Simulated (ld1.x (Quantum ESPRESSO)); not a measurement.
## Building the TM potential for polonium (PBE, scalar-relativistic).

ld1.x (Quantum ESPRESSO) 7.5 input, shortened:

```
&input
   title='Po', zed=84., rel=1, dft='PBE', iswitch=3,
   config='[Xe] 4f14 5d10 6s2 6p4 6d-2'
 /
 &inputp
   pseudotype=2, tm=.true., lloc=-1, rcloc=1.85,
   nlcc=.false.
 /
3
6S  1  0   2.00   0.00  1.95  1.95  0.0
6P  2  1   4.00   0.00  1.90  1.90  0.0
6D  3  2  -2.00   0.40  2.05  2.05  0.0
 &test
   configts(1)='6s2 6p4'
 /
```

All-electron outer shells of the reference configuration (PBE, scalar-relativistic, ld1.x):

```tsv
shell	level (eV)	outermost node (bohr)	outermost maximum (bohr)
5p	-106.19	0.47	0.83
5d	-33.23	0.50	0.99
6s	-16.91	0.96	1.79
6p	-5.62	1.11	2.30
```

Calculated quality:

```json
{
  "Cutoffs needed": "30 Ry and 55 Ry (the cutoffs (Ry, on a coarse ladder) from which the occupation-weighted sum of valence levels, in a spherical-Bessel basis at the reference potential, stays within 10 and 1 mRy of its value at 400 Ry)",
  "Ghost test": "ghost states, extra bound levels that the all-electron valence spectrum of the same l lacks: d at -281.8 eV, s at -37.0 eV; a true bound ghost makes a file unfit for plane-wave use (spherical-Bessel basis up to 400 Ry, 20 bohr box)",
  "Largest excitation error": "-42 meV (all-electron minus pseudo) for 6s2 6p0, out of 7 test configurations"
}
```

Generation and tests took about 2.5 s on one core of a shared server CPU.
